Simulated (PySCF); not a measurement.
PySCF input for C3H6O2Si, SMILES C=C1OC([SiH3])O1, PBE/def2-TZVP. Geometry: PBE0-D3(BJ)/def2-SVP. The structure was generated by enumeration, and PubChem lists no compound with its InChIKey, so it may never have been made.

```python
import numpy as np
from pyscf import gto, scf, dft, lo
from pyscf.data import radii
from pyscf.prop.polarizability import rks as pol

mol = gto.M(
    atom='''
    C     2.58280944    0.53541251   -0.00000001
    C     1.36296589    0.01255192    0.00000000
    O     0.52430609   -0.34287026    1.01517099
    C    -0.40974445   -0.71733005    0.00000001
    Si   -2.00047949    0.35575327   -0.00000000
    O     0.52430609   -0.34287027   -1.01517098
    H     3.07712430    0.74570698   -0.94649473
    H     3.07712429    0.74570700    0.94649472
    H    -0.58894009   -1.80930196    0.00000002
    H    -2.79024924    0.02744142    1.22183504
    H    -2.79024925    0.02744140   -1.22183505
    H    -1.58317984    1.78457728   -0.00000001
    ''',
    basis='def2-TZVP',
    charge=0,
    spin=0,
    symmetry=True,
    max_memory=1600,
    verbose=4,
)
mf = dft.RKS(mol, xc='pbe').density_fit(auxbasis='def2-universal-jkfit')
mf.grids.level = 3
mf.conv_tol = 1e-10
mf.max_cycle = 100
mf.kernel()
mf.analyze()

# [left out here: the lines that compute and print the populations, bond orders and multipoles]
```

Log of the run:

```
PySCF version 2.14.0

[INPUT] verbose = 4
[INPUT] num. atoms = 12
[INPUT] num. electrons = 54
[INPUT] charge = 0
[INPUT] spin (= nelec alpha-beta = 2S) = 0
[INPUT] symmetry True subgroup None
[INPUT] Mole.unit = angstrom
[INPUT] Symbol           X                Y                Z      unit          X                Y                Z       unit  Magmom
[INPUT]  1 C      2.582809440000   0.535412510000  -0.000000010000 AA    4.880802473541   1.011783007566  -0.000000018897 Bohr   0.0
[INPUT]  2 C      1.362965890000   0.012551920000   0.000000000000 AA    2.575632249224   0.023719691137   0.000000000000 Bohr   0.0
[INPUT]  3 O      0.524306090000  -0.342870260000   1.015170990000 AA    0.990794915542  -0.647930887658   1.918395140704 Bohr   0.0
[INPUT]  4 C     -0.409744450000  -0.717330050000   0.000000010000 AA   -0.774304791561  -1.355557335421   0.000000018897 Bohr   0.0
[INPUT]  5 Si    -2.000479490000   0.355753270000   0.000000000000 AA   -3.780358353910   0.672276248218   0.000000000000 Bohr   0.0
[INPUT]  6 O      0.524306090000  -0.342870270000  -1.015170980000 AA    0.990794915542  -0.647930906556  -1.918395121806 Bohr   0.0
[INPUT]  7 H      3.077124300000   0.745706980000  -0.946494730000 AA    5.814922178244   1.409181961377  -1.788615818044 Bohr   0.0
[INPUT]  8 H      3.077124290000   0.745707000000   0.946494720000 AA    5.814922159347   1.409181999171   1.788615799147 Bohr   0.0
[INPUT]  9 H     -0.588940090000  -1.809301960000   0.000000020000 AA   -1.112935473877  -3.419085181039   0.000000037795 Bohr   0.0
[INPUT] 10 H     -2.790249240000   0.027441420000   1.221835040000 AA   -5.272806882876   0.051856768269   2.308933594997 Bohr   0.0
[INPUT] 11 H     -2.790249250000   0.027441400000  -1.221835050000 AA   -5.272806901773   0.051856730475  -2.308933613894 Bohr   0.0
[INPUT] 12 H     -1.583179840000   1.784577280000  -0.000000010000 AA   -2.991776303533   3.372362307321  -0.000000018897 Bohr   0.0

nuclear repulsion = 291.296157785852
[...]
MO #217 (A" #84), energy= 6.69343504223814 occ= 0
MO #218 (A' #134), energy= 6.7160704504242 occ= 0
MO #219 (A" #85), energy= 6.85348595513193 occ= 0
MO #220 (A' #135), energy= 7.01471495777914 occ= 0
MO #221 (A" #86), energy= 7.03789810356551 occ= 0
MO #222 (A' #136), energy= 7.19042603592634 occ= 0
MO #223 (A' #137), energy= 10.8916140591831 occ= 0
MO #224 (A' #138), energy= 22.0253778542171 occ= 0
MO #225 (A' #139), energy= 22.1476901805087 occ= 0
MO #226 (A' #140), energy= 22.9856743246128 occ= 0
MO #227 (A" #87), energy= 43.6227024184208 occ= 0
MO #228 (A' #141), energy= 43.7505416178292 occ= 0
 ** Mulliken pop on meta-lowdin orthogonal AOs  **
 ** Mulliken pop  **
pop of  0 C 1s            1.99984
pop of  0 C 2s            1.00251
pop of  0 C 3s            0.00422
pop of  0 C 4s            0.00088
pop of  0 C 5s            0.00008
pop of  0 C 2px           1.07144
pop of  0 C 2py           1.20077
pop of  0 C 2pz           1.12669
pop of  0 C 3px           0.00705
pop of  0 C 3py           0.00920
pop of  0 C 3pz           0.00484
pop of  0 C 4px           0.00144
pop of  0 C 4py           0.00079
pop of  0 C 4pz           0.00040
pop of  0 C 3dxy          0.00169
pop of  0 C 3dyz          0.00021
pop of  0 C 3dz^2         0.00198
pop of  0 C 3dxz          0.00056
pop of  0 C 3dx2-y2       0.00159
pop of  0 C 4dxy          0.00014
pop of  0 C 4dyz          0.00014
pop of  0 C 4dz^2         0.00002
pop of  0 C 4dxz          0.00054
pop of  0 C 4dx2-y2       0.00015
pop of  0 C 4f-3          0.00052
pop of  0 C 4f-2          0.00033
pop of  0 C 4f-1          0.00024
pop of  0 C 4f+0          0.00008
pop of  0 C 4f+1          0.00089
pop of  0 C 4f+2          0.00031
pop of  0 C 4f+3          0.00042
pop of  1 C 1s            1.99986
pop of  1 C 2s            0.88828
pop of  1 C 3s            0.00750
pop of  1 C 4s            0.00063
pop of  1 C 5s            0.00019
pop of  1 C 2px           0.95890
pop of  1 C 2py           1.02584
pop of  1 C 2pz           0.69828
pop of  1 C 3px           0.00469
pop of  1 C 3py           0.00288
pop of  1 C 3pz           0.01362
pop of  1 C 4px           0.00073
pop of  1 C 4py           0.00067
pop of  1 C 4pz           0.00050
pop of  1 C 3dxy          0.00442
pop of  1 C 3dyz          0.00302
pop of  1 C 3dz^2         0.00176
pop of  1 C 3dxz          0.00174
pop of  1 C 3dx2-y2       0.00441
pop of  1 C 4dxy          0.00011
pop of  1 C 4dyz          0.00015
pop of  1 C 4dz^2         0.00063
pop of  1 C 4dxz          0.00083
pop of  1 C 4dx2-y2       0.00011
pop of  1 C 4f-3          0.00196
pop of  1 C 4f-2          0.00049
pop of  1 C 4f-1          0.00015
pop of  1 C 4f+0          0.00009
pop of  1 C 4f+1          0.00059
pop of  1 C 4f+2          0.00046
pop of  1 C 4f+3          0.00119
pop of  2 O 1s            1.99993
pop of  2 O 2s            1.65466
pop of  2 O 3s            0.00444
pop of  2 O 4s            0.00062
pop of  2 O 5s            0.00003
pop of  2 O 2px           1.33576
pop of  2 O 2py           1.72890
pop of  2 O 2pz           1.57812
pop of  2 O 3px           0.00592
pop of  2 O 3py           0.00469
pop of  2 O 3pz           0.00194
pop of  2 O 4px           0.00018
pop of  2 O 4py           0.00025
pop of  2 O 4pz           0.00024
pop of  2 O 3dxy          0.00057
pop of  2 O 3dyz          0.00339
pop of  2 O 3dz^2         0.00489
pop of  2 O 3dxz          0.00399
pop of  2 O 3dx2-y2       0.00065
pop of  2 O 4dxy          0.00008
pop of  2 O 4dyz          0.00019
pop of  2 O 4dz^2         0.00043
pop of  2 O 4dxz          0.00013
pop of  2 O 4dx2-y2       0.00008
pop of  2 O 4f-3          0.00009
pop of  2 O 4f-2          0.00016
pop of  2 O 4f-1          0.00008
pop of  2 O 4f+0          0.00007
pop of  2 O 4f+1          0.00004
pop of  2 O 4f+2          0.00016
pop of  2 O 4f+3          0.00010
pop of  3 C 1s            1.99986
pop of  3 C 2s            1.04854
pop of  3 C 3s            0.00387
pop of  3 C 4s            0.00180
pop of  3 C 5s            0.00021
pop of  3 C 2px           0.97968
pop of  3 C 2py           1.14270
pop of  3 C 2pz           0.69167
pop of  3 C 3px           0.00430
pop of  3 C 3py           0.00352
pop of  3 C 3pz           0.00830
pop of  3 C 4px           0.00097
pop of  3 C 4py           0.00110
pop of  3 C 4pz           0.00044
pop of  3 C 3dxy          0.00423
pop of  3 C 3dyz          0.00432
pop of  3 C 3dz^2         0.00296
pop of  3 C 3dxz          0.00189
pop of  3 C 3dx2-y2       0.00292
pop of  3 C 4dxy          0.00023
pop of  3 C 4dyz          0.00009
pop of  3 C 4dz^2         0.00053
pop of  3 C 4dxz          0.00045
pop of  3 C 4dx2-y2       0.00031
pop of  3 C 4f-3          0.00101
pop of  3 C 4f-2          0.00009
pop of  3 C 4f-1          0.00025
pop of  3 C 4f+0          0.00012
pop of  3 C 4f+1          0.00051
pop of  3 C 4f+2          0.00017
pop of  3 C 4f+3          0.00048
pop of  4 Si 1s           1.99998
pop of  4 Si 2s           1.99955
pop of  4 Si 3s           1.10498
pop of  4 Si 4s           0.00438
pop of  4 Si 5s           0.00026
pop of  4 Si 2px          1.99978
pop of  4 Si 2py          1.99978
pop of  4 Si 2pz          1.99978
pop of  4 Si 3px          0.74556
pop of  4 Si 3py          0.81404
pop of  4 Si 3pz          0.85746
pop of  4 Si 4px          0.00925
pop of  4 Si 4py          0.00902
pop of  4 Si 4pz          0.01061
pop of  4 Si 5px          0.00086
pop of  4 Si 5py          0.00050
pop of  4 Si 5pz          0.00040
pop of  4 Si 6px          0.00008
pop of  4 Si 6py          0.00008
pop of  4 Si 6pz          0.00007
pop of  4 Si 3dxy         0.00494
pop of  4 Si 3dyz         0.00207
pop of  4 Si 3dz^2        0.00564
pop of  4 Si 3dxz         0.00622
pop of  4 Si 3dx2-y2      0.00330
pop of  4 Si 4dxy         0.00110
pop of  4 Si 4dyz         0.00031
pop of  4 Si 4dz^2        0.00130
pop of  4 Si 4dxz         0.00238
pop of  4 Si 4dx2-y2      0.00208
pop of  4 Si 4f-3         0.00056
pop of  4 Si 4f-2         0.00009
pop of  4 Si 4f-1         0.00024
pop of  4 Si 4f+0         0.00008
pop of  4 Si 4f+1         0.00111
pop of  4 Si 4f+2         0.00027
pop of  4 Si 4f+3         0.00034
pop of  5 O 1s            1.99993
pop of  5 O 2s            1.65466
pop of  5 O 3s            0.00444
pop of  5 O 4s            0.00062
pop of  5 O 5s            0.00003
pop of  5 O 2px           1.33576
pop of  5 O 2py           1.72890
pop of  5 O 2pz           1.57812
pop of  5 O 3px           0.00592
pop of  5 O 3py           0.00469
pop of  5 O 3pz           0.00194
pop of  5 O 4px           0.00018
pop of  5 O 4py           0.00025
pop of  5 O 4pz           0.00024
pop of  5 O 3dxy          0.00057
pop of  5 O 3dyz          0.00339
pop of  5 O 3dz^2         0.00489
pop of  5 O 3dxz          0.00399
pop of  5 O 3dx2-y2       0.00065
pop of  5 O 4dxy          0.00008
pop of  5 O 4dyz          0.00019
pop of  5 O 4dz^2         0.00043
pop of  5 O 4dxz          0.00013
pop of  5 O 4dx2-y2       0.00008
pop of  5 O 4f-3          0.00009
pop of  5 O 4f-2          0.00016
pop of  5 O 4f-1          0.00008
pop of  5 O 4f+0          0.00007
pop of  5 O 4f+1          0.00004
pop of  5 O 4f+2          0.00016
pop of  5 O 4f+3          0.00010
pop of  6 H 1s            0.84536
pop of  6 H 2s            0.00509
pop of  6 H 3s            0.00267
pop of  6 H 2px           0.00025
pop of  6 H 2py           0.00039
pop of  6 H 2pz           0.00048
pop of  7 H 1s            0.84536
pop of  7 H 2s            0.00509
pop of  7 H 3s            0.00267
pop of  7 H 2px           0.00025
pop of  7 H 2py           0.00039
pop of  7 H 2pz           0.00048
pop of  8 H 1s            0.86969
pop of  8 H 2s            0.00564
pop of  8 H 3s            0.00323
pop of  8 H 2px           0.00013
pop of  8 H 2py           0.00093
pop of  8 H 2pz           0.00035
pop of  9 H 1s            1.05807
pop of  9 H 2s            0.00367
pop of  9 H 3s            0.00053
pop of  9 H 2px           0.00095
pop of  9 H 2py           0.00017
pop of  9 H 2pz           0.00233
pop of  10 H 1s           1.05807
pop of  10 H 2s           0.00367
pop of  10 H 3s           0.00053
pop of  10 H 2px          0.00095
pop of  10 H 2py          0.00017
pop of  10 H 2pz          0.00233
pop of  11 H 1s           1.05010
pop of  11 H 2s           0.00396
pop of  11 H 3s           0.00042
pop of  11 H 2px          0.00033
pop of  11 H 2py          0.00307
pop of  11 H 2pz          0.00002
 [note: PySCF takes these on meta-Lowdin orbitals]
 ** Mulliken atomic charges  **
charge of    0C =     -0.43998
charge of    1C =      0.37532
charge of    2O =     -0.33079
charge of    3C =      0.09246
charge of    4Si =      0.41155
charge of    5O =     -0.33079
charge of    6H =      0.14575
charge of    7H =      0.14575
charge of    8H =      0.12004
charge of    9H =     -0.06571
charge of   10H =     -0.06571
charge of   11H =     -0.05789
Dipole moment(X, Y, Z, Debye): -1.58383, -0.51395, -0.00000
Mulliken charges [-0.3822  0.2504 -0.2472  0.1425  0.1294 -0.2472  0.1319  0.1319  0.109
 -0.0097 -0.0097  0.0009] spin [0. 0. 0. 0. 0. 0. 0. 0. 0. 0. 0. 0.]
lowdin charges [-0.2753 -0.439   0.2684 -0.4553  0.2915  0.2684  0.1378  0.1378  0.1295
 -0.023  -0.023  -0.0179] spin [0. 0. 0. 0. 0. 0. 0. 0. 0. 0. 0. 0.]
meta_lowdin charges [-0.44    0.3753 -0.3308  0.0925  0.4116 -0.3308  0.1458  0.1458  0.12
 -0.0657 -0.0657 -0.0579] spin [0. 0. 0. 0. 0. 0. 0. 0. 0. 0. 0. 0.]
IAO charges [-0.494   0.3834 -0.344   0.028   0.547  -0.344   0.175   0.175   0.1513
 -0.0959 -0.0959 -0.0858] spin [0. 0. 0. 0. 0. 0. 0. 0. 0. 0. 0. 0.]
bond order C1-C2: Mayer 1.762, Wiberg (Lowdin) 2.086
bond order C1-O3: Mayer 0.052, Wiberg (Lowdin) 0.184
bond order C2-O3: Mayer 1.108, Wiberg (Lowdin) 1.528
bond order C2-C4: Mayer 0.073, Wiberg (Lowdin) 0.445
bond order O3-C4: Mayer 0.975, Wiberg (Lowdin) 1.372
bond order O3-Si5: Mayer 0.038, Wiberg (Lowdin) 0.114
bond order C4-Si5: Mayer 0.947, Wiberg (Lowdin) 1.104
bond order C1-O6: Mayer 0.052, Wiberg (Lowdin) 0.184
bond order C2-O6: Mayer 1.108, Wiberg (Lowdin) 1.528
bond order O3-O6: Mayer 0.012, Wiberg (Lowdin) 0.166
bond order C4-O6: Mayer 0.975, Wiberg (Lowdin) 1.372
bond order Si5-O6: Mayer 0.038, Wiberg (Lowdin) 0.114
bond order C1-H7: Mayer 0.949, Wiberg (Lowdin) 0.875
bond order C2-H7: Mayer 0.014, Wiberg (Lowdin) 0.136
bond order C1-H8: Mayer 0.949, Wiberg (Lowdin) 0.875
bond order C2-H8: Mayer 0.014, Wiberg (Lowdin) 0.136
bond order C4-H9: Mayer 0.908, Wiberg (Lowdin) 0.868
bond order Si5-H10: Mayer 0.939, Wiberg (Lowdin) 0.950
bond order Si5-H11: Mayer 0.939, Wiberg (Lowdin) 0.950
bond order Si5-H12: Mayer 0.945, Wiberg (Lowdin) 0.951
dipole / D [-1.5838 -0.514  -0.    ] traceless quadrupole (Buckingham) / D A [[ 2.2458  2.1212  0.    ]
 [ 2.1212  1.0212 -0.    ]
 [ 0.     -0.     -3.267 ]]
ESP charges [-0.9586  0.629  -0.3343  0.2319  0.1161 -0.3343  0.3064  0.3064  0.0914
 -0.0248 -0.0248 -0.0045]
Isotropic polarizability 72.8960751361
Polarizability anisotropy 42.3157757886
 [note: both in bohr^3. PySCF takes this anisotropy from the diagonal elements only (xx 101.06, yy 60.21, zz 57.42); the tensor also has xy = 8.33 in these axes, so the full, rotation-invariant anisotropy is larger]
```

The run converged.

Cost: roughly 110 core-seconds.
